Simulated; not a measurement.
Isolated molecules relaxed with PBE0-D4/def2-TZVP; ΔE leaves out vibrations. CBS: MP2 limit from def2 TZ/QZ plus the TZ coupled-cluster correction, frozen cores. DFT in def2-TZVPP. One conformer a species, not always the lowest.

Consider the formal exchange of groups at the Al–S bond: `[SiH3][S][AlH][SH]` + `CC#CCC` → `C[CH2][AlH][SH]` + `CC#CS[SiH3]`.

```tsv
level	ΔE (kJ/mol)
PBE-D4	137.6
PBE0-D4	146.1
ωB97X-V	147.6
ωB97M-V	146.6
B2PLYP	144.7
SCS-MP2/def2-TZVPP	148.2
CCSD(T)/def2-TZVPP	148.8
SCS-MP2/def2-QZVPP	149.6
```

Problem. What does CCSD(T)/CBS give? (Best estimate.)

Solution. The calculation gave: +150.9 kJ/mol. The listed levels differ from it by -13.3, -4.8, -3.3, -4.3, -6.2, -2.7, -2.1, -1.3 kJ/mol.

Largest T1 diagnostic among the species: 0.012.

In def2-TZVPP, CCSD(T) changes the Hartree–Fock value by −14.1 kJ/mol (the triples alone add −2.5 kJ/mol) and MP2 changes it by −14.2 kJ/mol. From PBE to PBE0 (25 % exact exchange), in def2-TZVPP and without D4, ΔE moves by +8.6 kJ/mol.

CCSD(T)/CBS has its own doubt, a few kJ/mol and more with outer-core shells, so smaller differences from it don't rank the levels.

Wall-clock times of runs on species here (9 to 13 atoms): PBE-D4/def2-TZVPP single point (4 runs), 2.1 to 7 s each; PBE0-D4/def2-TZVP vibrational analysis (3 runs), 2.7 to 6.4 min each. They ran on 2 to 4 threads of Arm Neoverse V1 or Intel Xeon Platinum 8488C (where recorded). Some hosts were shared, and the program was a development build.
